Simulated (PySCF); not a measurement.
**Frontier orbitals and the lowest excitations**

Species: C₄H₉FOSi.
Structure used (PBE0-D3(BJ)/def2-SVP), in Å, numbered top down from 1:
```
atom  x, y, z in Å
F1     0.6865   -0.4128   -2.3445
Si2    0.4135   -1.1101   -0.8885
C3    -1.3393   -0.7152   -0.3698
C4    -1.4055    0.7116    0.1880
O5    -0.4798    0.9504    1.2162
C6     0.8548    1.0710    0.7976
C7     1.4841   -0.2669    0.3919
H8     0.6908   -2.5651   -1.0532
H9    -1.6518   -1.4310    0.4100
H10   -2.0375   -0.8312   -1.2154
H11   -2.3983    0.9099    0.6205
H12   -1.2572    1.4413   -0.6351
H13    0.9262    1.7899   -0.0448
H14    1.4010    1.5120    1.6457
H15    1.5489   -0.9231    1.2775
H16    2.5125   -0.1183    0.0233
```

Level of theory: TDDFT B3LYP/def2-SVPD, vertical, gas phase, core orbitals frozen in the response in PySCF.

Kohn–Sham orbitals with the atoms that hold most of them (Löwdin shares over 4%, at most four atoms; ? is withheld):

```json
{"orbital": "HOMO-3", "ε (eV)": "-9.39", "atoms": "O5 26%, Si2 19%, H8 18%, F1 12%"}
{"orbital": "HOMO-2", "ε (eV)": "-8.52", "atoms": "O5 31%, C4 12%, C6 11%, Si2 8%"}
{"orbital": "HOMO-1", "ε (eV)": "-8.11", "atoms": "?"}
{"orbital": "HOMO", "ε (eV)": "-7.37", "atoms": "O5 54%, C4 8%, C6 8%, C3 8%"}
{"orbital": "LUMO", "ε (eV)": "?", "atoms": "?"}
{"orbital": "LUMO+1", "ε (eV)": "0.58", "atoms": "Si2 23%, H8 12%, C3 10%, C7 10%"}
{"orbital": "LUMO+2", "ε (eV)": "0.79", "atoms": "Si2 19%, H8 12%, C7 9%, H16 9%"}
```

Q: Give the leading atoms of the LUMO.

A: Si2 (bonded to 2 C, F and H) 24%; F1 (bonded to Si) 9%; C6 (bonded to C, O and 2 H) 8%; C4 (bonded to C, O and 2 H) 8%. By element: silicon 24%, carbon 17% or more, fluorine 9%.

Q: Which atoms hold the HOMO-1, and with what shares?

A: C3 (bonded to C, Si and 2 H) 22%; C7 (bonded to C, Si and 2 H) 22%; Si2 (bonded to 2 C, F and H) 18%; F1 (bonded to Si) 6%. By element: carbon 43% or more, silicon 18%, fluorine 6%.

Q: What is the LUMO energy, and the HOMO–LUMO gap?

A: ε(LUMO) = 0.19 eV; the gap is 7.56 eV (0.2778 hartree).

Q: The HOMO–LUMO gap is 7.56 eV. Where does the response calculation put the lowest singlet, and from which orbitals?

A: S1 is at 6.64 eV (f = 0.0063), 0.92 eV below the gap, made of HOMO→LUMO (98%). Without the coupling terms of the response equations the lowest excitation would equal the gap.

Q: One configuration dominates each of S1, S2, S3, S7 and S8. Which, and how do the shares of the two leading atoms of either orbital change from the occupied to the empty one?

A: 
- S1 (6.64 eV, f 0.0063), HOMO→LUMO (98%): O5 54% → at most 9%, C4 8% → 8%, Si2 at most 8% → 24%, F1 at most 8% → 9%
- S2 (7.07 eV, f 0.0011), HOMO→LUMO+1 (98%): O5 54% → at most 11%, C4 8% → at most 11%, Si2 at most 8% → 23%, H8 at most 8% → 12%
- S3 (7.30 eV, f 0.0001), HOMO-1→LUMO (90%): C3 22% → at most 9%, C7 22% → at most 9%, Si2 18% → 24%, F1 6% → 9%
- S7 (7.70 eV, f 0.038), HOMO-1→LUMO+1 (78%): C3 22% → 10%, C7 22% → 10%, Si2 18% → 23%, H8 at most 6% → 12%
- S8 (7.78 eV, f 0.0037), HOMO-2→LUMO (90%): O5 31% → at most 9%, C4 12% → 8%, Si2 8% → 24%, F1 at most 8% → 9%

One conformer stands for the species.

Timing: the TDDFT B3LYP/def2-SVPD run behind this (16 atoms in its input) took 6.9 min of wall time on one thread of Arm Neoverse N1, with a peak memory of 0.88 GiB. The host was shared, so the time is rough.
